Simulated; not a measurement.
Input (wB97X/def2-TZVPD) for a single point on TeF2 held linear; the ground-state molecule is bent. The run is a restricted closed-shell singlet, which at this geometry fills only one of the two degenerate Te 5p π orbitals; the triplet is not tried here:

Input:
```yaml
crystal:
  periodic: [false, false, false]
  atoms:
    - {symbol: Te, position_ang: [0.00000000, 0.00000000, 0.00000000]}
    - {symbol: F, position_ang: [0.00000000, 0.00000000, 2.10670759]}
    - {symbol: F, position_ang: [-0.00000000, -0.00000000, -2.10670759]}
basis:
  gaussian:
    orbitals: def2-TZVPD
hamiltonian:
  xc: {name: wB97X}
```

End of the output:

```
integrals: 0.07 GiB planned
868 factors; their error is unknown
integrals: 0.10 GiB planned
218 factors; integrals over basis functions are off by at most 8.0e-5 eV
mean field: 0.59 GiB planned
mean field evaluation 1: about -12722.1830 eV, gradient 5.5e1 eV
mean field evaluation 2: about -12711.2720 eV, gradient 1.0e2 eV
mean field evaluation 4: about -12727.3697 eV, gradient 7.6e-1 eV
mean field evaluation 8: about -12727.4894 eV, gradient 3.2e-1 eV
mean field evaluation 16: about -12727.4895 eV, gradient 4.9e-5 eV
mean field -12727.48953192 eV, -467.7266132956 hartree, gradient 4.9e-5 eV, S^2 0.000000; 0 other end points of the search recorded, 0 dependent functions left out
reference -12727.48949146 eV, -467.7266118089 hartree; 21, 21 occupied and 118, 118 virtual orbitals, 868 factors
Total energy: -12727.48949146 eV, -467.7266118089 hartree
```
